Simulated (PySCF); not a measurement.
A PySCF script (with the pyscf-properties extension) for the NMR shieldings of `CSCBC[CH2][GeH3]`, C4H13BGeS, on a GFN2-xTB geometry:

```python
import basis_set_exchange as bse
import numpy as np
from pyscf import gto, dft
from pyscf.prop import nmr

atoms = """
C     3.873104    0.990830   -0.351182
S     2.058865    1.021906   -0.272944
C     1.729446   -0.753509   -0.589619
B     0.220061   -1.196747   -0.511273
C    -0.894534   -0.161126   -0.141545
C    -2.292276   -0.714451    0.148155
Ge   -3.582435    0.721861    0.552454
H     4.193411    0.653019   -1.333524
H     4.213234    2.006965   -0.180525
H     4.261930    0.335135    0.423912
H     2.315800   -1.313033    0.144624
H     2.155949   -0.983651   -1.569380
H    -0.022484   -2.320284   -0.742368
H    -0.564590    0.454929    0.702776
H    -0.956459    0.552863   -0.973367
H    -2.649422   -1.292379   -0.705975
H    -2.246267   -1.403462    0.993434
H    -3.137453    1.542323    1.721327
H    -4.951329    0.204727    0.872341
H    -3.729699    1.664761   -0.600052
"""
names = dict.fromkeys(["C", "S", "B", "Ge", "H"], "pcSseg-1")
basis = {el: gto.basis.parse(bse.get_basis(n, elements=[el], fmt="nwchem")) for el, n in names.items()}
mol = gto.M(atom=atoms, basis=basis, charge=0, verbose=0)
mf = dft.RKS(mol, xc="PBE0")
mf.grids.level = 2
mf.grids.alignment = dft.numint.BLKSIZE   # the property module wants whole blocks of grid points
mf.conv_tol = 1e-9
mf.kernel()

calc = nmr.RKS(mf)   # GIAO
C = mf.mo_coeff
Co = C[:, mf.mo_occ > 0]
resp = mf.gen_response(singlet=True, hermi=2)
def vind(x):   # induced exchange potential for any number of trial vectors
    d = np.einsum("pi,xij,qj->xpq", C, 2 * x.reshape(-1, C.shape[1], Co.shape[1]), Co, optimize=True)
    return np.einsum("xpq,pi,qj->xij", resp(d - d.transpose(0, 2, 1)), C, Co, optimize=True).ravel()
mo1, _ = nmr.rhf.solve_mo1(calc, with_cphf=vind)
sigma = calc.kernel(mo1)
for i, s in enumerate(sigma):   # ppm
    print("%2d %-2s %9.2f" % (i, mol.atom_pure_symbol(i), np.trace(s) / 3))
```

Question: What does it print?

Answer: 
```
 0 C     163.10
 1 S     575.19
 2 C     143.05
 3 B      10.62
 4 C     156.16
 5 C     176.92
 6 Ge   1560.29
 7 H      29.65
 8 H      29.74
 9 H      29.70
10 H      29.14
11 H      28.90
12 H      23.81
13 H      29.59
14 H      30.26
15 H      30.30
16 H      30.45
17 H      28.32
18 H      28.10
19 H      28.32
```

These numbers come from an equivalent density-fitted implementation of the same equations, which agrees with the script to about 0.01 ppm for H and up to a few tenths of a ppm for heavy atoms, so last digits may differ.

Relativistic effects, spin–orbit coupling among them, are left out; they matter for Ge and for the light atoms bonded to it.

Size and cost of the density-fitted run: 215 basis functions, 77 s wall time on 1 thread of an Arm Neoverse N1, shared host; peak memory 0.89 GiB.
